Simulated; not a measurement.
Isolated molecules relaxed with PBE0-D4/def2-TZVP; ΔE leaves out vibrations. CBS: MP2 limit from def2 TZ/QZ plus the TZ coupled-cluster correction, frozen cores. This one scheme is used for every species. Functionals use def2-TZVPP. B3LYP here is the variant with VWN-RPA as its local correlation; programs differ in this. One conformer a species, not always the lowest.

`BOCF` → `[CH]F` + `BO`  (formal loss of a carbene)

**Question.** Is it downhill or uphill in electronic energy at CCSD(T)/CBS, and by how much? (An estimate is asked.)

**Answer.** The program gave: Uphill: ΔE = +345.5 kJ/mol.

**Question.** What do these levels give: LDA (SPW92), r2SCANh-D4, B3LYP, r2SCANh, r2SCAN0, CCSD/def2-SVP? (Best estimate.)

**Answer.** The calculation gave: LDA (SPW92) 416.2, r2SCANh-D4 371.5, B3LYP 341.2, r2SCANh 370.2, r2SCAN0 373.0, CCSD/def2-SVP 346.9 kJ/mol.

Largest T1 diagnostic among the species: 0.018.

From r2SCAN to r2SCAN0 (25 % exact exchange), in def2-TZVPP and without D4, ΔE moves by +4.7 kJ/mol. Leaving LDA and LC-ωPBE aside and taking each functional with its dispersion term where it has one, the values, not all of them listed here, spread over 37.8 kJ/mol, from BLYP-D4 to r2SCAN0-D4. LDA lies +58.5 kJ/mol from PBE without D4.

Wall-clock times of runs on species here (3 to 8 atoms): CCSD(T)/def2-SVP single point (3 runs), 0.3 to 2.1 s each; PBE0-D4/def2-TZVP vibrational analysis (3 runs), 5.5 to 76 s each. They ran on 2 threads of Arm Neoverse V1 (where recorded). Some hosts were shared, so the times are rough. The program was a development build.
